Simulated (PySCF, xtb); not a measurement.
C3H5N2, SMILES c1[nH][nH+]cc1, charge +1.

Harmonic wavenumbers (cm⁻¹) from xtb with GFN2-xTB at its own minimum, in rising order: 551, 588, 607, 643, 822, 842, 864, 871, 871, 1034, 1050, 1096, 1140, 1189, 1204, 1349, 1399, 1457, 1507, 3164, 3165, 3199, 3378, 3388.

What does PBE-D3(BJ)/def2-SVP run with PySCF give at its own minimum? (An estimate is asked for; the answer gives what the named calculation found.)

481, 567, 606, 627, 769, 874, 878, 914, 916, 1038, 1041, 1105, 1183, 1217, 1290, 1435, 1468, 1520, 1544, 3205, 3209, 3225, 3515, 3526. Paired by order, the mean absolute difference is 46 cm⁻¹ and the zero-point energies are 50.6 and 51.7 kcal/mol.
